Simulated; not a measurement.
An input meant for `c1ccc2c(c1)oc1c3ccccc3oc21` (charge 0, singlet).

```yaml
crystal:
  periodic: [false, false, false]
  atoms:
    - {symbol: C, position_ang: [-4.187632, 0.627487, 0.579350]}
    - {symbol: C, position_ang: [-4.089454, -0.082748, -0.628378]}
    - {symbol: C, position_ang: [-2.857217, -0.468238, -1.141812]}
    - {symbol: C, position_ang: [-1.703495, -0.129662, -0.424212]}
    - {symbol: C, position_ang: [-1.827073, 0.590140, 0.795798]}
    - {symbol: C, position_ang: [-3.054753, 0.975779, 1.311301]}
    - {symbol: O, position_ang: [-0.616636, 0.845273, 1.376771]}
    - {symbol: C, position_ang: [0.292470, 0.295327, 0.541620]}
    - {symbol: C, position_ang: [1.703495, 0.129563, 0.424254]}
    - {symbol: C, position_ang: [2.857238, 0.468451, 1.141688]}
    - {symbol: C, position_ang: [4.089521, 0.083721, 0.627821]}
    - {symbol: C, position_ang: [4.187633, -0.627561, -0.579303]}
    - {symbol: C, position_ang: [3.054756, -0.976049, -1.311147]}
    - {symbol: C, position_ang: [1.827059, -0.590520, -0.795583]}
    - {symbol: O, position_ang: [0.616648, -0.845315, -1.376759]}
    - {symbol: C, position_ang: [-0.292481, -0.295597, -0.541478]}
    - {symbol: H, position_ang: [-5.172726, 0.914484, 0.954237]}
    - {symbol: H, position_ang: [-5.001901, -0.337170, -1.172404]}
    - {symbol: H, position_ang: [-2.783635, -1.020365, -2.080433]}
    - {symbol: H, position_ang: [-3.117621, 1.527827, 2.250486]}
    - {symbol: H, position_ang: [2.783542, 1.020084, 2.080590]}
    - {symbol: H, position_ang: [5.001885, 0.336609, 1.172709]}
    - {symbol: H, position_ang: [5.172798, -0.913778, -0.954602]}
    - {symbol: H, position_ang: [3.117598, -1.527760, -2.250532]}
basis:
  gaussian: {orbitals: aug-cc-pVDZ}
magnetization: {spin_polarized: true, initial_magnetization: 8}
hamiltonian: {xc: {name: PBEsol}, dispersion: d4, pseudopotentials: {relativity: scalar}}
scf: {omitted_lower_state_checks: [starts]}
output: {forces: true}
```

```sh
$ dft run in.yaml --threads 4 --pin off --events-out ev --progress --plain --max-ram 6963MiB
```

Output, abridged:

```
Functional definition: PBEsol
4002 factors; their error is unknown
mean field evaluation 1: about -18604.4041 eV, gradient 7.8e1 eV
mean field evaluation 2: about -18452.0534 eV, gradient 1.8e2 eV
mean field evaluation 4: about -18627.8491 eV, gradient 4.0e1 eV
mean field evaluation 8: about -18638.0785 eV, gradient 1.5e0 eV
mean field evaluation 16: about -18637.9419 eV, gradient 6.3e-2 eV
mean field -18637.94191365 eV, -684.9317320759 hartree, gradient 4.0e-5 eV, S^2 20.012314; 0 other end points of the search recorded, 0 dependent functions left out
reference -18637.94204377 eV, -684.9317368576 hartree; 58, 50 occupied and 382, 390 virtual orbitals, 4002 factors
Total energy: -18638.27307141 eV, -684.9439018990 hartree
Relativity: scalar
Atom 0 at    -4.187632     0.627487     0.579350 Å, force    -2.587507     0.742428     0.966509 eV/Å
Atom 1 at    -4.089454    -0.082748    -0.628378 Å, force    -2.854289    -0.422733    -1.067507 eV/Å
Atom 2 at    -2.857217    -0.468238    -1.141812 Å, force     2.163752    -1.412683    -2.164574 eV/Å
Atom 3 at    -1.703495    -0.129662    -0.424212 Å, force     0.977547    -0.888217    -1.406405 eV/Å
Atom 4 at    -1.827073     0.590140     0.795798 Å, force     0.714553     0.068952     0.202358 eV/Å
Atom 5 at    -3.054753     0.975779     1.311301 Å, force     0.454521     1.453749     2.548070 eV/Å
Atom 6 at    -0.616636     0.845273     1.376771 Å, force     0.670978     0.706636     1.292342 eV/Å
Atom 7 at     0.292470     0.295327     0.541620 Å, force     1.448240     0.366541     0.799492 eV/Å
Atom 8 at     1.703495     0.129563     0.424254 Å, force    -0.977366     0.887034     1.407439 eV/Å
Atom 9 at     2.857238     0.468451     1.141688 Å, force    -2.164659     1.412963     2.164429 eV/Å
Atom 10 at     4.089521     0.083721     0.627821 Å, force     2.854954     0.424207     1.066244 eV/Å
Atom 11 at     4.187633    -0.627561    -0.579303 Å, force     2.587923    -0.741732    -0.966372 eV/Å
Atom 12 at     3.054756    -0.976049    -1.311147 Å, force    -0.455420    -1.454934    -2.547509 eV/Å
Atom 13 at     1.827059    -0.590520    -0.795583 Å, force    -0.714302    -0.069084    -0.202607 eV/Å
Atom 14 at     0.616648    -0.845315    -1.376759 Å, force    -0.671058    -0.706996    -1.292154 eV/Å
Atom 15 at    -0.292481    -0.295597    -0.541478 Å, force    -1.448144    -0.366088    -0.799782 eV/Å
Atom 16 at    -5.172726     0.914484     0.954237 Å, force    -0.194035     0.063017     0.086044 eV/Å
Atom 17 at    -5.001901    -0.337170    -1.172404 Å, force    -0.195420    -0.049049    -0.108353 eV/Å
Atom 18 at    -2.783635    -1.020365    -2.080433 Å, force     0.042959    -0.118292    -0.197002 eV/Å
Atom 19 at    -3.117621     1.527827     2.250486 Å, force    -0.030545     0.125650     0.211517 eV/Å
Atom 20 at     2.783542     1.020084     2.080590 Å, force    -0.042648     0.118145     0.197135 eV/Å
Atom 21 at     5.001885     0.336609     1.172709 Å, force     0.195226     0.049275     0.108293 eV/Å
Atom 22 at     5.172798    -0.913778    -0.954602 Å, force     0.193933    -0.063407    -0.085941 eV/Å
Atom 23 at     3.117598    -1.527760    -2.250532 Å, force     0.030805    -0.125381    -0.211667 eV/Å
Dipole moment:    -0.000019    -0.000136     0.000080 e Å
Checks for a lower state left out: starts
```

In this input the spin is set far too high (8 unpaired electrons typed, 0 in the singlet as meant). The run converged. The result belongs to that input, not to the species as meant.

The calculation behind this (24 atoms in its input) needed 49 s on 4 threads of Arm Neoverse V1. The host was shared, and the program was a development build.
